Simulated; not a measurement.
`C=C(S)Cl` + `[CH3][AlH2]` → `C=[C](Cl)[AlH][CH3]` + H₂S  (formal exchange of groups at a C–S bond)

Isolated molecules relaxed with PBE0-D4/def2-TZVP; ΔE leaves out vibrations. CCSD(T)/CBS adds triple-zeta CCSD(T) − MP2 to the extrapolated MP2 energy (def2 sets, frozen cores). This one scheme is used for every species. DFT in def2-TZVPP. B3LYP here is the variant with VWN-RPA as its local correlation; programs differ in this. Each species was taken in one conformer, which may not be the lowest.

```tsv
level	ΔE (eV)
PBE-D4	-0.59
B3LYP-D4	-0.66
PBE	-0.59
B3LYP	-0.66
MP2/def2-TZVPP	-0.66
CCSD/def2-TZVPP	-0.72
HF/CBS(def2)	-0.73
CCSD/CBS(def2)	-0.71
```

(1) What does CCSD(T)/CBS give? (Estimate.)

Largest T1 diagnostic among the species: 0.011.

Answers

(1) The calculation gave: -0.70 eV. The listed levels differ from it by 0.11, 0.04, 0.11, 0.04, 0.04, -0.02, -0.03, -0.01 eV.

From PBE to PBE0 (25 % exact exchange), in def2-TZVPP and without D4, ΔE moves by −0.03 eV.

CCSD(T)/CBS has its own doubt, a few kJ/mol and more with outer-core shells, so smaller differences from it don't rank the levels.

Wall-clock times of runs on species here (3 to 11 atoms): PBE-D4/def2-TZVPP single point (4 runs), 0.2 to 2.7 s each on 2 to 4 threads; PBE0-D4/def2-TZVP vibrational analysis (3 runs), 2.9 to 75 s each on 2 threads. They ran on Arm Neoverse V1 or Arm Neoverse V2 (where recorded). Some hosts were shared with other jobs. The program was a development build.
